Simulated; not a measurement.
Results of a calculation; reference values are marked as such.
Exchange energies: the exact (Fock) value of the Kohn-Sham orbitals and density-functional approximations, as 100 (|E| - |E exact|)/|E exact|, negative where the magnitude is too small. Species: Am [Rn] 5f7 7s2; Bk4+ [Rn] 5f7. Code: a radial shooting solver on a logarithmic mesh with Libxc functionals. Model: non-relativistic Kohn-Sham, r2SCAN, spin-polarised, spherical densities, point nucleus; meta-GGA in the generalised Kohn-Sham scheme. Every spin shell is full or empty, so the densities are truly spherical. Functionals are evaluated on that one density, not self-consistently.

| functional | Am | Bk4+ |
|---|---|---|
| exact (hartree) | -454.834 | -469.316 |
| LDA | -3.52 | -3.52 |
| B88 | +0.05 | +0.03 |
| PBE | -0.34 | -0.36 |
| RPBE | -0.23 | -0.25 |
| PW91 | +0.04 | +0.01 |
| PW86 | -0.45 | -0.47 |
| WC | -0.58 | -0.60 |
| AM05 | -3.36 | -3.35 |
| G96 | +0.47 | +0.45 |
| EV93 | -0.55 | -0.58 |
| APBE | +0.21 | +0.18 |
| MS2 | -0.67 | -0.69 |

Run times: of two timed runs behind this, the shorter took 0.46 s of wall time and the longer 1.3 s, on one thread (processor not recorded).
